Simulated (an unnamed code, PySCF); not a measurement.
Pair of molecules: GeH4 (SMILES [GeH4]) (first 5 atoms) with H4OSi (SMILES O[SiH3]); geometry from B3LYP-D3(BJ)/def2-TZVP, rigid monomers moved along the line of their centres of mass till Ge1···O6 is 3.73 Å.
(charge 0, multiplicity 1):
```csv
atom,x (Å),y (Å),z (Å)
Ge,0.3934,-0.3922,0.4431
H,-0.9029,-1.1927,0.6254
H,1.3711,-0.7001,1.5841
H,0.0843,1.1101,0.4010
H,1.0438,-0.8014,-0.8926
O,-1.0203,0.5361,3.7641
Si,-0.2469,0.4203,5.2224
H,-1.9222,0.8641,3.7430
H,-0.1362,1.7439,5.8833
H,1.0962,-0.1088,4.9201
H,-0.9612,-0.4980,6.1429
```

Quantity: the interaction energy.

Interaction energies are E(AB) − E(A) − E(B) at the monomers' geometry in the complex; basis-set methods are counterpoise corrected.

Correlated levels freeze the cores. Filled d and f shells under p-block atoms count as core. CBS: X⁻³ extrapolation of the correlation energy, Hartree–Fock from the larger set.

Codes used: the unnamed code with Gaussian orbitals; PySCF for the dispersion terms.

Costs are ratios of core time to PBE/def2-TZVPPD (roughly 10 s), for whole runs (searches for the state included, and forces where a run took them) on one shared machine, so rough; each difference counts from -54.5 meV (MP2/CBS(def2-SVPD, def2-TZVPPD) + ΔCCSD(T)/def2-SVPD, a level with limits of its own).

| level | basis functions | cost | difference (meV) |
|---|---|---|---|
| MP2/def2-TZVPPD | 278 | ×0.7 | 3.7 |
| PBE/def2-TZVPPD | 278 | ×1 | 25.9 |
| PBE-D3(BJ)/def2-TZVPPD | 278 | ×1 | -6.5 |
| B3LYP/def2-TZVPPD | 278 | ×1 | 46.9 |
| B3LYP-D3(BJ)/def2-TZVPPD | 278 | ×1 | -5.0 |
| PBE0/def2-TZVPPD | 278 | ×2 | 27.2 |
| PBE0-D3(BJ)/def2-TZVPPD | 278 | ×2 | -7.0 |
| r2SCAN/def2-TZVPPD | 278 | ×2 | 17.7 |
| r2SCAN-D3(BJ)/def2-TZVPPD | 278 | ×2 | 0.8 |
| wB97X-V/def2-TZVPPD | 278 | ×3 | -3.1 |
| wB97M-V/def2-TZVPPD | 278 | ×4 | -0.2 |
| CCSD(T)/def2-SVPD | 149 | ×5 | 2.4 |
